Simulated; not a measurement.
# The dipole moment down a group: Al to In

One atom is swapped for its congeners: C9H15Al `C=C[CH2][Al]([CH2]C=C)[CH2]C=C`; C9H15Ga `C=C[CH2][Ga]([CH2]C=C)[CH2]C=C`; C9H15In `C=C[CH2][In]([CH2]C=C)[CH2]C=C`. All are singlets with charge 0.

Shapes, held fixed at every level: PBE0-D4/def2-TZVP. Flexible molecules stand in one conformer, not always the lowest. Programs: an electronic-structure code. Values in D.

Q: How should the dipole moment change along the series?

A: At wB97M-V/def2-TZVPP the dipole moment isn't monotonic: it is largest for Al and smallest for Ga (1.65 and 0.50 D). Every level shows the same order. For atoms past krypton def2 sets carry core potentials with scalar relativity. Relativity is left out for Ga unless named. Magnitudes only: a dipole under 1 D may point either way.

| level | C9H15Al | C9H15Ga | C9H15In |
| --- | --- | --- | --- |
| PBE-D4/def2-TZVPP | 1.54 | 0.50 | 1.18 |
| r2SCAN-D4/def2-TZVPP | 1.66 | 0.53 | 1.23 |
| B3LYP-D4/def2-TZVPP | 1.62 | 0.50 | 1.22 |
| wB97M-V/def2-TZVPP | 1.65 | 0.50 | 1.21 |

Run times: 12 timed runs behind this (inputs of 25 atoms) took 3.2 to 7.5 s of wall time each (median 3.7 s), on one NVIDIA H100 GPU, with 4 threads of AMD EPYC 7R13. The hosts and some GPUs were shared, and the program was a development build.
